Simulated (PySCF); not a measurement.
## Ionisation energy of Ra⁷²⁺ by level of theory

Ra⁷²⁺ [Ne] 3s2 3p4 (3P) → Ra⁷³⁺ [Ne] 3s2 3p3 (4S), as a difference of total energies. Computed with PySCF 2.14 in an even-tempered Gaussian basis (17 s from 23 bohr⁻², ratio 2.5; 13 p from 30 bohr⁻², ratio 2.5; 4 d from 120 bohr⁻², ratio 2.7; 4 f from 180 bohr⁻², ratio 2.7), with the spin-free X2C one-electron Hamiltonian (Gaussian nucleus). Correlated levels: outer shells: 1s2 frozen; virtual orbitals above 40 to 60 times the deepest correlated orbital energy dropped. The calculations carry no spin-orbit coupling.

| method | ionisation energy (eV) |
| --- | --- |
| UHF | 9276.1 |
| LDA | 9278.4 |
| PBE | 9280.6 |
| PBE0 | 9280.0 |
| r2SCAN | 9279.8 |
| MN15 | 9301.0 |
| TPSSh | 9280.7 |
| MP2 (outer shells) | 9277.4 |
| SCS-MP2 (outer shells) | 9277.4 |

Spin-orbit coupling is strong in these open shells (close to jj coupling). The scalar numbers leave it out and a first-order estimate fails, so it can dominate the gap to the real levels.

The ground level that NIST lists for one species does not belong to the high-spin term computed here, so part of any gap is the choice of state.

Breit and QED terms and the two-electron picture change are absent.

For comparison: 9040 ± 70 eV (theoretical estimate listed by NIST; NIST Atomic Spectra Database, ionization energies).
